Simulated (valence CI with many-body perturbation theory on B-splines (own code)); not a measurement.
**Rn LIII: calculated level list**

Method: relativistic CI+MBPT: six valence electrons over a frozen Dirac-Fock core [Ar] 3d10, radial functions for each j: 9 s, 9 p, 8 d, 6 f, 3 g, 1 h, with the one-electron correlation potential Σ1, the two-electron term Σ2, the three-electron term Σ3, Breit, model QED; selected CI, second order for the rest, scaled by the run's own slope (own B-spline code, finite nucleus).

The last digits are not significant, and no measured levels were compared; by estimate large intervals hold to a few tenths of a per cent, small ones and those within an open d or f shell to about a per cent. Among the levels kept, up to 570 cm⁻¹ of a level comes from second order outside the variational space, and about a tenth of that is noise between levels of different J, which matters for small intervals.

Levels 1 to 41 of 41, with energies above the lowest level, (4s^2 4p1/2^2 4p3/2^2) J=2. "Leading %" is the weight of the configuration and term that name the level; weights of strongly mixed levels are sums over their largest components and can fall short, and the name can then belong to a minority configuration. In the jj column 3d3/2^4 stands for four electrons in 3d with j = 3/2.

```
No.  Configuration  Term  J  E (× 10³ cm⁻¹)  Leading %     Second component      g                       Leading jj
  1        4s2 4p4    3P  2            0.00         68      31 % 4s2 4p4 1D  1.335      4s^2 4p1/2^2 4p3/2^2 (99 %)
  2        4s2 4p4    1S  0           89.27         64      35 % 4s2 4p4 3P             4s^2 4p1/2^2 4p3/2^2 (99 %)
  3     4s2 4p3 4d   3D°  2          1589.5         32  20 % 4s2 4p3 4d 3F°  1.047  4s^2 4p1/2^2 4p3/2 4d3/2 (99 %)
  4     4s2 4p3 4d   3P°  0          1619.4         62  26 % 4s2 4p3 4d 5D°         4s^2 4p1/2^2 4p3/2 4d3/2 (99 %)
  5     4s2 4p3 4d   3D°  1          1625.5         33  28 % 4s2 4p3 4d 3P°  1.112  4s^2 4p1/2^2 4p3/2 4d3/2 (98 %)
  6     4s2 4p3 4d   3F°  3          1630.1         28  21 % 4s2 4p3 4d 3G°  1.093  4s^2 4p1/2^2 4p3/2 4d3/2 (97 %)
  7        4s2 4p4    3P  1          1689.8         99                       1.495        4s^2 4p1/2 4p3/2^3 (99 %)
  8        4s2 4p4    1D  2          1733.5         68      31 % 4s2 4p4 3P  1.151        4s^2 4p1/2 4p3/2^3 (99 %)
  9     4s2 4p3 4d   3F°  4          1962.9         50  26 % 4s2 4p3 4d 5D°  1.255  4s^2 4p1/2^2 4p3/2 4d5/2 (99 %)
 10     4s2 4p3 4d   3D°  2          1998.4         33  22 % 4s2 4p3 4d 3P°  1.242  4s^2 4p1/2^2 4p3/2 4d5/2 (97 %)
 11     4s2 4p3 4d   3D°  3          2104.2         42  17 % 4s2 4p3 4d 1F°  1.204  4s^2 4p1/2^2 4p3/2 4d5/2 (96 %)
 12     4s2 4p3 4d   3D°  1          2143.5         35  29 % 4s2 4p3 4d 3P°  1.054  4s^2 4p1/2^2 4p3/2 4d5/2 (97 %)
 13         4s 4p5   3P°  2          2788.4         91                       1.481        4s 4p1/2^2 4p3/2^3 (91 %)
 14         4s 4p5   1P°  1          2912.8         52      34 % 4s 4p5 3P°  1.176        4s 4p1/2^2 4p3/2^3 (86 %)
 15    4s2 4p2 4d2    3F  2          3209.7         40  23 % 4s2 4p2 4d2 5G  0.763      4s^2 4p1/2^2 4d3/2^2 (98 %)
 16     4s2 4p3 4d   3F°  2          3233.9         44  29 % 4s2 4p3 4d 5D°  1.033  4s^2 4p1/2 4p3/2^2 4d3/2 (98 %)
 17     4s2 4p3 4d   3D°  1          3234.4         44  42 % 4s2 4p3 4d 5D°  1.002  4s^2 4p1/2 4p3/2^2 4d3/2 (97 %)
 18     4s2 4p3 4d   5D°  0          3240.1         53  25 % 4s2 4p3 4d 1S°         4s^2 4p1/2 4p3/2^2 4d3/2 (97 %)
 19     4s2 4p3 4d   3G°  3          3272.7         33  29 % 4s2 4p3 4d 3F°  1.077  4s^2 4p1/2 4p3/2^2 4d3/2 (97 %)
 20    4s2 4p2 4d2    3P  0          3301.4         58  27 % 4s2 4p2 4d2 5D             4s^2 4p1/2^2 4d3/2^2 (98 %)
 21     4s2 4p3 4d   3G°  4          3311.7         50  37 % 4s2 4p3 4d 1G°  1.049  4s^2 4p1/2 4p3/2^2 4d3/2 (99 %)
 22     4s2 4p3 4d   3F°  2          3368.3         66  22 % 4s2 4p3 4d 1D°  0.811  4s^2 4p1/2 4p3/2^2 4d3/2 (97 %)
 23     4s2 4p3 4d   3D°  3          3453.2         41  23 % 4s2 4p3 4d 1F°  1.187  4s^2 4p1/2 4p3/2^2 4d3/2 (96 %)
 24        4s2 4p4    3P  0          3458.3         63      35 % 4s2 4p4 1S                     4s^2 4p3/2^4 (98 %)
 25     4s2 4p3 4d   3P°  2          3465.9         35  27 % 4s2 4p3 4d 3D°  1.260  4s^2 4p1/2 4p3/2^2 4d3/2 (93 %)
 26     4s2 4p3 4d   3S°  1          3479.3         37  35 % 4s2 4p3 4d 3P°  1.526  4s^2 4p1/2 4p3/2^2 4d3/2 (91 %)
 27     4s2 4p3 4d   3D°  1          3552.0         44  35 % 4s2 4p3 4d 1P°  0.864  4s^2 4p1/2 4p3/2^2 4d3/2 (93 %)
 28     4s2 4p3 4d   3D°  3          3591.9         53  24 % 4s2 4p3 4d 5D°  1.305  4s^2 4p1/2 4p3/2^2 4d5/2 (98 %)
 29     4s2 4p3 4d   5D°  4          3593.8         52  21 % 4s2 4p3 4d 3G°  1.301  4s^2 4p1/2 4p3/2^2 4d5/2 (99 %)
 30    4s2 4p2 4d2    3F  3          3609.4         30  21 % 4s2 4p2 4d2 5G  1.077  4s^2 4p1/2^2 4d3/2 4d5/2 (93 %)
 31    4s2 4p2 4d2    1G  4          3639.2         20  18 % 4s2 4p2 4d2 3H  1.046  4s^2 4p1/2^2 4d3/2 4d5/2 (82 %)
 32    4s2 4p2 4d2    3P  2          3649.7         20   9 % 4s2 4p2 4d2 1D  1.152  4s^2 4p1/2^2 4d3/2 4d5/2 (93 %)
 33     4s2 4p3 4d   3F°  4          3651.9         70  27 % 4s2 4p3 4d 1G°  1.178  4s^2 4p1/2 4p3/2^2 4d5/2 (99 %)
 34     4s2 4p3 4d   3G°  5          3667.8         99                       1.193  4s^2 4p1/2 4p3/2^2 4d5/2 (99 %)
 35     4s2 4p3 4d   3D°  1          3668.4         43  26 % 4s2 4p3 4d 1P°  0.929  4s^2 4p1/2 4p3/2^2 4d5/2 (94 %)
 36    4s2 4p2 4d2    3P  1          3673.5         36  33 % 4s2 4p2 4d2 5D  1.519  4s^2 4p1/2^2 4d3/2 4d5/2 (97 %)
 37     4s2 4p3 4d   1S°  0          3674.8         51  45 % 4s2 4p3 4d 3P°         4s^2 4p1/2 4p3/2^2 4d5/2 (96 %)
 38     4s2 4p3 4d   3D°  2          3746.4         43  40 % 4s2 4p3 4d 3P°  1.283  4s^2 4p1/2 4p3/2^2 4d5/2 (99 %)
 39     4s2 4p3 4d   1F°  3          3779.6         36  32 % 4s2 4p3 4d 3F°  1.118  4s^2 4p1/2 4p3/2^2 4d5/2 (99 %)
 40     4s2 4p3 4f    3F  3          3802.1         30   19 % 4s2 4p3 4f 3G  0.979  4s^2 4p1/2^2 4p3/2 4f5/2 (90 %)
 41     4s2 4p3 4d   3D°  2          3819.1         45  19 % 4s2 4p3 4d 1D°  1.092  4s^2 4p1/2 4p3/2^2 4d5/2 (96 %)
```

The ionisation energy to 4s2 4p3 2P°_3/2 of the next ion comes out as 3084.2 eV (NIST: 3082 ± 4 eV (theoretical)). All 41 levels together are meant to be complete up to 3820.5 × 10³ cm⁻¹.

Cost: the calculation behind this needed 13 min of wall time on one thread of Intel Xeon at 2.3 GHz. The host was shared, so the time is rough.
